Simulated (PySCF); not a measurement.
Members of one family of related compounds. The calculation used TDDFT B3LYP/def2-SVPD, vertical, gas phase, core orbitals frozen in the response (PySCF). Geometries: PBE0-D3(BJ)/def2-SVP; one conformer of each isolated species. Triplets are in the Tamm–Dancoff approximation.

Task: Rank by computed lowest singlet excitation energy, lowest first.
A. `C[N+](C)(C)[AlH2-][CH2][SiH3]`
B. `C[N+](C)(C)[AlH2-][CH](F)F`
C. `C[N+](C)(C)[AlH2-][CH2]N`
D. `C[O][AlH2-][N+](C)(C)C`

Result: C (5.38 eV), D (5.92 eV), B (6.10 eV), A (6.24 eV).

| SMILES | S1 (eV) | T1 (eV) | LUMO (eV) | α (au) | f (S1) | S1 mainly |
| --- | --- | --- | --- | --- | --- | --- |
| C[N+](C)(C)[AlH2-][CH2]N | 5.38 | 5.20 | 0.11 | 99.6 | 0.014 | H→L (78%) |
| C[O][AlH2-][N+](C)(C)C | 5.92 | 5.77 | 0.05 | 93.2 | 0.012 | H→L (96%) |
| C[N+](C)(C)[AlH2-][CH](F)F | 6.10 | 5.84 | -0.10 | 89.6 | 0.016 | H→L (87%) |
| C[N+](C)(C)[AlH2-][CH2][SiH3] | 6.24 | 6.10 | -0.06 | 117.8 | 0.015 | H→L (95%) |

H and L stand for HOMO and LUMO.

- `C[N+](C)(C)[AlH2-][CH2]N`: Löwdin shares by element: HOMO nitrogen 39% or more, carbon 26% or more, aluminium 9%, hydrogen 8% or more (atoms not listed hold the other 18%); LUMO carbon 26% or more, aluminium 18% (atoms not listed hold the other 57%).
- `C[O][AlH2-][N+](C)(C)C`: Löwdin shares by element: HOMO oxygen 42%, hydrogen 24% or more, aluminium 16% (atoms not listed hold the other 19%); LUMO carbon 30% or more, aluminium 15% (atoms not listed hold the other 55%).
- `C[N+](C)(C)[AlH2-][CH](F)F`: Löwdin shares by element: HOMO carbon 32% or more, fluorine 31%, aluminium 17% (atoms not listed hold the other 19%); LUMO carbon 30% or more, aluminium 15% (atoms not listed hold the other 55%).
- `C[N+](C)(C)[AlH2-][CH2][SiH3]`: Löwdin shares by element: HOMO carbon 33% or more, aluminium 22%, hydrogen 20% or more, silicon 9% (atoms not listed hold the other 16%); LUMO carbon 28% or more, aluminium 13% (atoms not listed hold the other 59%).


Timing: 4 timed runs behind this (TDDFT B3LYP/def2-SVPD; inputs of 20 to 23 atoms) needed 7.1 to 13 min of wall time each, on one thread of Arm Neoverse N1. The hosts were shared with other jobs.
